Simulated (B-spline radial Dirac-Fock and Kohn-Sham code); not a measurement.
**No⁸²⁺: scattering cross sections and density moments**

System: the No⁸²⁺ ion in the configuration [Ar] 3d2.

Method: configuration-average Dirac-Fock orbitals. Computed with an atomic code on a B-spline grid.

| Item | Value |
| --- | --- |
| Sum of ⟨r⟩ | 1.594 bohr |
| Sum of ⟨r²⟩ | 0.1902 bohr² |
| Sum of ⟨1/r⟩ | 682.64 per bohr |
| Langevin diamagnetic susceptibility | -0.151 × 10⁻⁶ cm³/mol |
| Lamb shielding (α²/3)Σ⟨1/r⟩ | 12120 ppm |

Coherent scattering is the Thomson cross section weighted by f₀², without anomalous dispersion; incoherent scattering is Klein-Nishina weighted by S. The Lamb formula is the non-relativistic shielding expression. Electron correlation is left out. A dash stands where the photon energy is too low for the impulse approximation behind that column.

```csv
hν (keV),coherent (b),incoherent (b),incoherent per electron (b)
2,265.6,–,–
5,263.1,–,–
8.0478,258.4,–,–
10,254.4,–,–
30,187.1,–,–
100,54.86,5.122,0.256
200,20.02,5.839,0.292
1000,1.221,4.001,0.200
```

Incoherent scattering overtakes coherent scattering between 200 and 1000 keV.
